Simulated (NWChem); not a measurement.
```
                   SMILES  formula  geometry optimised at
-  ----------------------  -------  ---------------------
A  [CH3][Zr]([F])([F])[F]  CH3F3Zr          PBE0/def2-SVP
B             O=S(=O)(O)O    H2SO4          PBE0/def2-SVP
C  [CH3][Ti]([F])([F])[F]  CH3F3Ti          PBE0/def2-SVP
D                 NC(N)=S   CH4N2S          PBE0/def2-SVP
```

Problem. Rank by vertical ionisation energy (ΔSCF), lowest first, as NWChem gives it at PBE/def2-SVP; def2 core potentials past Kr. Flexible species stand in one conformer each, which need not be the lowest.

Solution. D (8.08 eV), A (10.49 eV), C (10.80 eV), B (11.36 eV)
